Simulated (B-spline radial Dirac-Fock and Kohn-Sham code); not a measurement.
# EELS cross sections of the Db N7 (4f7/2) edge

System: the free dubnium atom in the configuration [Rn] 5f14 6d3 7s2 (predicted ground configuration). These are calculated numbers from a radial finite-basis atomic code; the model is the first Born approximation with generalised oscillator strengths from a Dirac-Hartree-Slater potential (longitudinal and transverse terms; continuum final states only, so no white lines or fine structure). The edge is taken at 735.3 eV (orbital energy of the model).

Input of the calculation (task.json; shells as n, l, electrons):

```json
{"items": [{
  "Z": 105,
  "q": 0,
  "cfg": [[1, 0, 2], [2, 0, 2], [2, 1, 6], [3, 0, 2], [3, 1, 6], [3, 2, 10], [4, 0, 2], [4, 1, 6], [4, 2, 10], [4, 3, 14], [5, 0, 2], [5, 1, 6], [5, 2, 10], [5, 3, 14], [6, 0, 2], [6, 1, 6], [6, 2, 3], [7, 0, 2]],
  "A": 268,
  "rrms": 5.9599,
  "do": "eels",
  "beams": [[60, 5], [60, 20], [80, 5], [80, 10], [100, 5], [100, 50], [100, 100], [120, 5], [120, 50], [200, 10], [200, 20], [200, 50], [200, 100], [300, 50]]
}]}
```

Launch: `python xray2_run.py task.json out`

Generalised oscillator strength df/dE of the whole subshell in 10⁻³ per eV, against momentum transfer:

| q (1/a₀) | 6 eV above | 10 eV above | 150 eV above | 250 eV above |
| --- | --- | --- | --- | --- |
| 0.0400 | 0.401 | 0.407 | 18.8 | 16.8 |
| 0.0527 | 0.401 | 0.407 | 18.8 | 16.8 |
| 0.0695 | 0.401 | 0.407 | 18.8 | 16.8 |
| 0.0916 | 0.401 | 0.407 | 18.8 | 16.8 |
| 0.121 | 0.401 | 0.407 | 18.7 | 16.8 |
| 0.159 | 0.401 | 0.407 | 18.7 | 16.7 |
| 0.210 | 0.401 | 0.408 | 18.7 | 16.7 |
| 0.277 | 0.401 | 0.409 | 18.7 | 16.7 |
| 0.365 | 0.402 | 0.410 | 18.6 | 16.7 |
| 0.481 | 0.402 | 0.413 | 18.5 | 16.6 |
| 0.634 | 0.402 | 0.418 | 18.4 | 16.5 |
| 0.836 | 0.402 | 0.427 | 18.1 | 16.3 |
| 1.10 | 0.402 | 0.440 | 17.6 | 16.0 |
| 1.45 | 0.400 | 0.461 | 16.7 | 15.4 |
| 1.91 | 0.395 | 0.491 | 15.4 | 14.5 |
| 2.52 | 0.381 | 0.524 | 13.4 | 13.0 |
| 3.33 | 0.348 | 0.545 | 10.6 | 10.8 |
| 4.39 | 0.290 | 0.521 | 7.36 | 7.89 |
| 5.78 | 0.227 | 0.435 | 4.22 | 4.77 |
| 7.62 | 0.196 | 0.320 | 1.94 | 2.26 |
| 10.0 | 0.169 | 0.214 | 0.758 | 0.873 |
| 13.2 | 0.0908 | 0.104 | 0.294 | 0.336 |
| 17.5 | 0.0273 | 0.0324 | 0.104 | 0.123 |
| 23.0 | 0.0138 | 0.0156 | 0.0364 | 0.0424 |
| 30.3 | 0.00370 | 0.00439 | 0.00979 | 0.0112 |
| 40.0 | 0.000346 | 0.000494 | 0.00145 | 0.00165 |

As q goes to zero the values tend to the optical oscillator strength. At 250 eV above the edge the largest value on this grid is at q = 0.0400 per a₀; a free electron at rest would take up the loss of 985 eV at q = 8.51 per a₀, where the Bethe ridge forms once the loss is well above the edge energy.
